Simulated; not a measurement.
Reactions of CH₈B₂OSi (`BC(B)O[SiH3]`).

Calculated with an electronic-structure code (gas phase, PBE0-D4/def2-TZVP geometries, no zero-point term in ΔE). CBS: MP2 limit from def2 TZ/QZ plus the TZ coupled-cluster correction, frozen cores. This one scheme is used for every species, atoms too. DFT in def2-TZVPP. Open shells (•) are unrestricted, without spin–orbit coupling. Spin–orbit coupling would lower the free atoms: a little for B, C, O, Si. def2 core potentials past Kr. For Br, Se, Sn outer-core shells are correlated without core-valence functions, so the limit isn't a true one: a few kJ/mol of doubt a bond, and 10 to 20 or more in all where bonds break to atoms. Scalar relativity is left out up to krypton. One conformer a species, not always the lowest.

| reaction | ωB97X-V (kJ/mol) | HF/CBS(def2) (kJ/mol) | MP2/CBS(def2) (kJ/mol) | B2PLYP (kJ/mol) | CCSD(T)/CBS(def2) (kJ/mol) |
| --- | --- | --- | --- | --- | --- |
| `BC(B)O[SiH3]` + `C[SiH](O)Br` → `BO[SiH](C)Br` + `BCO[SiH3]` | -120 | -142 | -119 | -126 | -120 |
| `BC(B)O[SiH3]` + H₂ → `BCO[SiH3]` + BH₃ | 1 | -36 | 7 | -3 | 3 |
| `BC(B)O[SiH3]` → 2 B• + C• + 8 H• + O• + Si• | 4574 | 3493 | 4590 | 4514 | 4538 |
| `BC(B)O[SiH3]` + `[OH][SnH2][F]` → `[BH2][SnH]([OH])[F]` + `BCO[SiH3]` | 24 | 10 | 22 | 21 | 20 |
| `BC(B)O[SiH3]` + `N[SiH2]CO` → `BN[SiH2]CO` + `BCO[SiH3]` | -117 | -134 | -117 | -123 | -118 |
| `BC(B)O[SiH3]` + `C=C(N)O` → `BOC(=C)N` + `BCO[SiH3]` | -106 | -120 | -107 | -115 | -109 |
| `BC(B)O[SiH3]` + `OCCO` → `BOCCO` + `BCO[SiH3]` | -124 | -144 | -124 | -131 | -124 |
| `BC(B)O[SiH3]` + `CC(N)=O` → `BNC(C)=O` + `BCO[SiH3]` | -99 | -115 | -100 | -105 | -102 |
| `BC(B)O[SiH3]` + `Cl[SiH2][SeH]` → `B[Se][SiH2]Cl` + `BCO[SiH3]` | -71 | -75 | -80 | -77 | -77 |
| `BC(B)O[SiH3]` + `CO[SiH2]N` → `BN[SiH2]OC` + `BCO[SiH3]` | -116 | -131 | -117 | -122 | -117 |

Largest T1 diagnostic: 0.015, for `BNC(C)=O`.

Wall times of runs on species here (2 to 13 atoms): PBE0-D4/def2-TZVPP single point (20 runs), 0.05 to 4.2 s each on 2 to 4 threads; wB97X-V/def2-TZVPP single point (20 runs), 0.15 to 12 s each on 2 to 4 threads; PBE0-D4/def2-TZVP vibrational analysis (10 runs), 0.15 s to 3.1 min each on 2 to 4 threads; CCSD(T)/def2-TZVPP single point (20 runs), 0.1 s to 7.9 min each on 2 to 4 threads, plus one NVIDIA H100 GPU for 3 of the runs. They ran on various AMD EPYC, Arm Neoverse and Intel Xeon processors (where recorded). Some hosts and some GPUs were shared, and the program was a development build.
